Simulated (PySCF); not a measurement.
Compound: C5H5FN2.
Atom-mapped SMILES: `[NH2:1][c:2]1[cH:3][n:4][cH:5][c:6]([F:7])[cH:8]1`

Cartesian coordinates in Å at the GFN2-xTB level; atoms count from 1:
```xyz
13
C5H5FN2 angstrom
N      2.1513    0.1939   -0.2415
C      0.8095   -0.0096   -0.0652
C      0.2870   -1.2906    0.1699
N     -0.9972   -1.5497    0.2816
C     -1.8687   -0.5621    0.1696
C     -1.4492    0.7391   -0.0604
F     -2.3565    1.7314   -0.1666
C     -0.1066    1.0384   -0.1796
H      2.4952    1.1370   -0.1759
H      2.7768   -0.5276    0.0739
H      0.9503   -2.1398    0.2693
H     -2.9141   -0.8121    0.2663
H      0.2179    2.0523   -0.3593
```

Definitions: NICS(0) = −σiso at the ring centroid; NICS(1) = −σiso and NICS(1)zz = −σzz at ±1 Å along the ring normal z. Level: GIAO PBE0/pcSseg-1 (PySCF, non-relativistic, gas phase) on the GFN2-xTB geometry, one conformer.

Ring bond lengths (Å), with Mayer bond orders in brackets: C2–C3 1.403 (1.27), C3–N4 1.315 (1.53), N4–C5 1.322 (1.45), C5–C6 1.386 (1.36), C6–C8 1.381 (1.44), C8–C2 1.397 (1.32).

Task: Give the NICS values of each ring in ppm.

Result: 
| ring | type | NICS(0) | NICS(1), two faces | NICS(1)zz, two faces | rms pucker (Å) | centre to ring atoms, mean (Å) |
| --- | --- | --- | --- | --- | --- | --- |
| C2–C3–N4–C5–C6–C8 | 6-membered ring with N; formal bonds all aromatic | -8.6 | -10.0 / -10.2 | -24.0 / -24.2 | 0.00 | 1.37 |

Task: What can be read from them?

Result: 
- C2–C3–N4–C5–C6–C8: mean NICS(1)zz -24.1 ppm, shielded. The ring is flat and has no four-coordinate atom; by the NICS criterion it is aromatic.

Task: And the bond-length index? HOMA = 1 − mean of α(R − Ropt)² over the ring bonds, with Krygowski's 1993 parameters (CC: Ropt 1.388 Å, α 257.7 Å⁻²; CN: Ropt 1.334 Å, α 93.52 Å⁻²).

Result: 
- C2–C3–N4–C5–C6–C8: HOMA 0.98; the largest term is that of C2–C3, α(R − Ropt)² = 0.06. The geometric and the magnetic index point the same way.

Task: List the ring angles and the Hirshfeld charges of the ring atoms.

Result: 
- C2–C3–N4–C5–C6–C8: C2 117.0° (+0.052 e), C3 123.9° (-0.020 e), N4 119.3° (-0.155 e), C5 121.1° (-0.029 e), C6 120.8° (+0.082 e), C8 117.9° (-0.084 e); sum 720.0° against 720° for a flat convex ring.

On one thread of an Arm Neoverse N1 (shared host), this took 39 s wall (grids of density and orbitals included) and 0.73 GiB of memory at its peak. This is the whole shielding run at PBE0/pcSseg-1, SCF included.
